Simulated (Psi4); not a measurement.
C9H11, charge +1, singlet, geometry from GFN2-xTB (a state made from the parent by changing its charge); CAM-B3LYP/STO-3G in Psi4.

The Psi4 input:
```
memory 2 GB

molecule {
1 1
C     2.73207347   -1.13644600    0.06690017
C     1.35931833   -0.58137755    0.03348589
C     0.17341678   -1.17588690    0.02039803
C    -1.13475097   -0.94398573   -0.01134151
C    -2.28867901   -1.87284303   -0.02201106
C    -1.27590113    0.46853450   -0.03358244
C    -0.19270348    1.33633332   -0.02435437
C    -0.41732952    2.81544485   -0.03940094
C     1.09051377    0.81622313    0.00910543
H     2.89885474   -1.76272288   -0.80911214
H     2.85846467   -1.75818708    0.95271055
H     3.47352687   -0.34365375    0.08147219
H    -3.22724893   -1.32807960   -0.05045356
H    -2.23002680   -2.52601092   -0.89215705
H    -2.26782739   -2.49911551    0.86939195
H    -2.29256184    0.83459859   -0.05752750
H    -0.83623378    3.13379833    0.91413886
H    -1.12590330    3.08571408   -0.81860138
H     0.51003340    3.35414579   -0.20430198
H     1.96317292    1.45353325    0.01924504
}

set {
  basis sto-3g
}

energy('cam-b3lyp')
print_variables()
```

What the program printed (banner, timings and long lists left out):

```
   => Loading Basis Set <=

    Name: STO-3G
    Role: ORBITAL
    Keyword: BASIS

         ---------------------------------------------------------
                                   SCF
               by Justin Turney, Rob Parrish, Andy Simmonett
                          and Daniel G. A. Smith
                              RKS Reference
         ---------------------------------------------------------

  ==> Geometry <==

    Molecular point group: c1
    Full point group: C1

    Geometry (in Angstrom), charge = 1, multiplicity = 1:

       Center              X                  Y                   Z               Mass
    ------------   -----------------  -----------------  -----------------  -----------------
         C            2.729776041934    -1.122748713367     0.066940200044    12.000000000000
         C            1.357020901934    -0.567680263367     0.033525920044    12.000000000000
         C            0.171119351934    -1.162189613367     0.020438060044    12.000000000000
         C           -1.137048398066    -0.930288443367    -0.011301479956    12.000000000000
         C           -2.290976438066    -1.859145743367    -0.021971029956    12.000000000000
         C           -1.278198558066     0.482231786633    -0.033542409956    12.000000000000
         C           -0.195000908066     1.350030606633    -0.024314339956    12.000000000000
         C           -0.419626948066     2.829142136633    -0.039360909956    12.000000000000
         C            1.088216341934     0.829920416633     0.009145460044    12.000000000000
         H            2.896557311934    -1.749025593367    -0.809072109956     1.007825032230
         H            2.856167241934    -1.744489793367     0.952750580044     1.007825032230
         H            3.471229441934    -0.329956463367     0.081512220044     1.007825032230
         H           -3.229546358066    -1.314382313367    -0.050413529956     1.007825032230
         H           -2.232324228066    -2.512313633367    -0.892117019956     1.007825032230
         H           -2.270124818066    -2.485418223367     0.869431980044     1.007825032230
         H           -2.294859268066     0.848295876633    -0.057487469956     1.007825032230
         H           -0.838531208066     3.147495616633     0.914178890044     1.007825032230
         H           -1.128200728066     3.099411366633    -0.818561349956     1.007825032230
         H            0.507735971934     3.367843076633    -0.204261949956     1.007825032230
         H            1.960875491934     1.467230536633     0.019285070044     1.007825032230

  Running in c1 symmetry.

  Rotational constants: A =      0.06128  B =      0.05757  C =      0.03018 [cm^-1]
  Rotational constants: A =   1837.27110  B =   1726.01797  C =    904.88804 [MHz]
  Nuclear repulsion =  409.828456751200804

  Charge       = 1
  Multiplicity = 1
  Electrons    = 64
  Nalpha       = 32
  Nbeta        = 32

  ==> Algorithm <==

  SCF Algorithm Type is DF.
  DIIS enabled.
  MOM disabled.
  Fractional occupation disabled.
  Guess Type is SAD.
  Energy threshold   = 1.00e-06
  Density threshold  = 1.00e-06
  Integral threshold = 1.00e-12

  ==> Primary Basis <==

  Basis Set: STO-3G
    Blend: STO-3G
    Number of shells: 38
    Number of basis functions: 56
    Number of Cartesian functions: 56
    Spherical Harmonics?: true
    Max angular momentum: 1

  ==> DFT Potential <==

   => LibXC <=

    Version 7.1.2
    S. Lehtola, C. Steigemann, M. J. T. Oliveira, and M. A. L. Marques,  SoftwareX 7, 1–5 (2018) (10.1016/j.softx.2017.11.002)

   => Composite Functional: CAM-B3LYP <=

    CAM-B3LYP Hyb-GGA Exchange-Correlation Functional

    T. Yanai, D. P. Tew, and N. C. Handy,  Chem. Phys. Lett. 393, 51 (2004) (10.1016/j.cplett.2004.06.011)

    Deriv               =              1
    GGA                 =           TRUE
    Meta                =          FALSE

    Exchange Hybrid     =           TRUE
    MP2 Hybrid          =          FALSE

   => Exchange Functionals <=

    0.3500         Becke 88 [omega = 0.3300]
    0.4600   Short-range recipe for B88 functional - erf [omega = 0.3300]

   => Exact (HF) Exchange <=

    0.4600            HF,LR [omega = 0.3300]
    0.1900               HF

   => Correlation Functionals <=

    0.1900   Vosko, Wilk & Nusair (VWN5)
    0.8100   Lee, Yang & Parr

   => LibXC Density Thresholds  <==

    XC_HYB_GGA_XC_CAM_B3LYP:  1.00E-14

   => Molecular Quadrature <=

    Radial Scheme          =       TREUTLER
    Pruning Scheme         =           NONE
    Nuclear Scheme         =       TREUTLER

    Blocking Scheme        =         OCTREE
    BS radius alpha        =              1
    Pruning alpha          =              1
    Radial Points          =             75
    Spherical Points       =            302
    Total Points           =         417772
    Total Blocks           =           3085
    Max Points             =            256
    Max Functions          =             53
    Weights Tolerance      =       1.00E-15

   => Loading Basis Set <=

    Name: (STO-3G AUX)
    Role: JKFIT
    Keyword: DF_BASIS_SCF

  ==> Integral Setup <==

  SCF_SUBTYPE=INCORE selected. In-core MEM_DF algorithm will be used.
  Using in-core AOs.

  ==> MemDFJK: Density-Fitted J/K Matrices <==

    J tasked:                   Yes
    K tasked:                   Yes
    wK tasked:                  Yes
    Omega:                3.300E-01
    Algorithm:                 Core
    Schwarz Cutoff:           1E-12
    Mask sparsity (%):       1.7219
    Fitting Condition:        1E-10

   => Auxiliary Basis Set <=

  Basis Set: (STO-3G AUX)
    Blend: DEF2-UNIVERSAL-JKFIT
    Number of shells: 291
    Number of basis functions: 873
    Number of Cartesian functions: 1021
    Spherical Harmonics?: true
    Max angular momentum: 4

  Minimum eigenvalue in the overlap matrix is 1.6763912659E-01.
  Reciprocal condition number of the overlap matrix is 6.4685752557E-02.
    Using symmetric orthogonalization.

  ==> Pre-Iterations <==

  SCF Guess: Superposition of Atomic Densities via on-the-fly atomic UHF (no occupation information).

   -------------------------
    Irrep   Nso     Nmo
   -------------------------
     A         56      56
   -------------------------
    Total      56      56
   -------------------------

  ==> Iterations <==

                           Total Energy        Delta E     RMS |[F,P]|

   @DF-RKS iter SAD:  -340.18778945100581   -3.40188e+02   0.00000e+00
   @DF-RKS iter   1:  -344.73204625591586   -4.54426e+00   4.94408e-03 ADIIS/DIIS
   @DF-RKS iter   2:  -344.75281719280986   -2.07709e-02   4.28856e-03 ADIIS/DIIS
   @DF-RKS iter   3:  -344.79397574841266   -4.11586e-02   1.10582e-03 ADIIS/DIIS
   @DF-RKS iter   4:  -344.79670492081465   -2.72917e-03   1.13168e-04 ADIIS/DIIS
   @DF-RKS iter   5:  -344.79675338330173   -4.84625e-05   5.26022e-05 DIIS
   @DF-RKS iter   6:  -344.79675948743267   -6.10413e-06   9.49258e-06 DIIS
   @DF-RKS iter   7:  -344.79676020121565   -7.13783e-07   4.40960e-06 DIIS
   @DF-RKS iter   8:  -344.79676024906382   -4.78482e-08   1.89828e-06 DIIS
   @DF-RKS iter   9:  -344.79676025849398   -9.43015e-09   4.34178e-07 DIIS
  Energy and wave function converged.

  ==> Post-Iterations <==

   Electrons on quadrature grid:
      Ntotal   =   63.9999847586 ; deviation = -1.524e-05

    Orbital Energies [Eh]
    ---------------------

    Doubly Occupied:

       1A    -10.425670     2A    -10.365869     3A    -10.365472
       4A    -10.316681     5A    -10.316498     6A    -10.313824
       7A    -10.289487     8A    -10.289021     9A    -10.248223
      10A     -1.175112    11A     -1.069712    12A     -1.039104
      13A     -0.960942    14A     -0.934771    15A     -0.911263
      16A     -0.865617    17A     -0.809330    18A     -0.730759
      19A     -0.716581    20A     -0.683711    21A     -0.668584
      22A     -0.653411    23A     -0.642788    24A     -0.621585
      25A     -0.619086    26A     -0.609330    27A     -0.600447
      28A     -0.581392    29A     -0.579359    30A     -0.567689
      31A     -0.475836    32A     -0.466994

    Virtual:

      33A     -0.241644    34A     -0.098613    35A     -0.076893
      36A      0.086596    37A      0.192503    38A      0.217343
      39A      0.230704    40A      0.301855    41A      0.310722
      42A      0.343523    43A      0.348148    44A      0.352595
      45A      0.357113    46A      0.364841    47A      0.380594
      48A      0.382970    49A      0.389806    50A      0.414106
      51A      0.436810    52A      0.449431    53A      0.465107
      54A      0.553872    55A      0.624183    56A      0.673250

    Final Occupation by Irrep:
              A
    DOCC [    32 ]
    NA   [    32 ]
    NB   [    32 ]

  @DF-RKS Final Energy:  -344.79676025849398

   => Energetics <=

    Nuclear Repulsion Energy =            409.8284567512008039
    One-Electron Energy =               -1263.7553112650944058
    Two-Electron Energy =                 546.8627584217205140
    DFT Exchange-Correlation Energy =     -37.7326641663208520
    Empirical Dispersion Energy =           0.0000000000000000
    VV10 Nonlocal Energy =                  0.0000000000000000
    Total Energy =                       -344.7967602584939755

Computation Completed

Properties will be evaluated at   0.000000,   0.000000,   0.000000 [a0]

Properties computed using the SCF density matrix

 Multipole Moments:

 ------------------------------------------------------------------------------------
     Multipole            Electronic (a.u.)      Nuclear  (a.u.)        Total (a.u.)
 ------------------------------------------------------------------------------------

 L = 1.  Multiply by 2.5417464519 to convert [e a0] to [Debye]
 Dipole X            :          0.3674892           -0.2821981            0.0852911
 Dipole Y            :         -2.3445969            1.6824675           -0.6621293
 Dipole Z            :          0.0181489            0.0049173            0.0230662
 Magnitude           :                                                    0.6679984

 ------------------------------------------------------------------------------------

  Variable Map:
  ----------------------------------------------------------------------------
  "CURRENT ENERGY"              =>    -344.796760258494
  "CURRENT REFERENCE ENERGY"    =>    -344.796760258494
  "DD SOLVATION ENERGY"         =>       0.000000000000
  "DFT FUNCTIONAL TOTAL ENERGY" =>    -344.796760258494
  "DFT TOTAL ENERGY"            =>    -344.796760258494
  "DFT VV10 ENERGY"             =>       0.000000000000
  "DFT XC ENERGY"               =>     -37.732664166321
  "GRID ELECTRONS ALPHA"        =>      31.999992379284
  "GRID ELECTRONS BETA"         =>      31.999992379284
  "GRID ELECTRONS TOTAL"        =>      63.999984758567
  "NUCLEAR REPULSION ENERGY"    =>     409.828456751201
  "ONE-ELECTRON ENERGY"         =>   -1263.755311265094
  "PCM POLARIZATION ENERGY"     =>       0.000000000000
  "PE ENERGY"                   =>       0.000000000000
  "SCF ITERATION ENERGY"        =>    -344.796760258494
  "SCF ITERATIONS"              =>       9.000000000000
  "SCF TOTAL ENERGY"            =>    -344.796760258494
  "TWO-ELECTRON ENERGY"         =>     546.862758421721
  "XC GRID RADIAL POINTS"       =>      75.000000000000
  "XC GRID SPHERICAL POINTS"    =>     302.000000000000
  "XC GRID TOTAL POINTS"        =>  417772.000000000000

  Array Variable Map:
  ----------------------------------------------------------------------------
  "CURRENT DIPOLE"              =>       0.085291076051 ... 0.023066171130 1 by 3
  "SCF DIPOLE"                  =>       0.085291076051 ... 0.023066171130 1 by 3
  "SCF TOTAL ENERGIES"          =>    -340.187789451006 ... -344.796760258494 1 by 10
```
